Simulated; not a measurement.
PBE against CCSD(T) for [BH2]+. Each level is taken at its own relaxed geometries (where no basis is named, def2-TZVP; correlated levels with the program's default frozen cores; DFT functionals carry a dispersion term only where D3 is named).

The structure compared is the lowest at CCSD(T) among those that both levels reach and that pass the checks made (modes over 15 cm⁻¹, clear bonding, no singlet with degenerate open orbitals and, where defined, T1 under 0.022 for singlets or 0.03 for open shells and <S²> within 0.1 of the pure value). Its geometry at CCSD(T):

```xyz
3

B      0.0000     0.0000     0.0000
H     -1.1765    -0.0118     0.0346
H      1.1765     0.0117    -0.0346
```
Charge +1, spin multiplicity 1.

```tsv
quantity	HF/STO-3G	LDA/6-31G*	PBE	r2SCAN	r2SCANh	PBE0	MP2	CCSD(T)	PBE − CCSD(T)
triplet above singlet (kcal/mol)	-	88.3	85.8	82.5	83.5	88.1	95.1	96.1	-10.3
mean B–H bond of the singlet (Å)	1.186	1.197	1.186	1.178	1.176	1.179	1.173	1.177	+0.009
highest mode of the singlet (cm⁻¹)	3349	2876	2886	2956	2972	2949	3017	2967	-81
harmonic zero-point energy of the singlet (kcal/mol)	12.10	10.55	10.62	10.87	10.93	10.85	11.12	10.95	-0.33
```

A dash: that level gave no like point that passes the checks.

Energy differences are electronic, without zero-point terms. Open shells are unrestricted. Singlets are restricted at MP2, CCSD(T). Singlets are unrestricted at LDA/6-31G*, PBE, r2SCAN, r2SCANh, PBE0, HF/STO-3G. CCSD(T) started from a stationary point reached with r2SCANh/def2-TZVP; MP2 started from a stationary point reached with r2SCANh/def2-TZVP. Only some starts were tried; other isomers or loose complexes may lie lower. Modes are matched by rank, not by symmetry. The multiplicity alone is fixed; the levels may sit in different spatial states. 

CCSD(T) is a level with limits of its own, so these are differences from it and not errors. Differences are taken before rounding.
Like structures have the same bonds, angles within 12° and torsions within 30°; open shells and d-metal species must also agree within 0.045 Å and 12 % in the top mode, and such a diatomic may not be both longer by over 0.015 Å and stiffer by over 3 % at one level, to screen out the grossest mismatches of electronic state.
Bonds are judged by distance (1.2 times the sum of covalent radii, 1.32 for bridging hydrogen, 1.5 where pieces are held stiffly; atoms across a flat four-ring of two O, N, S or halogen bridges, and doubly bridged s-block atoms, are not joined).
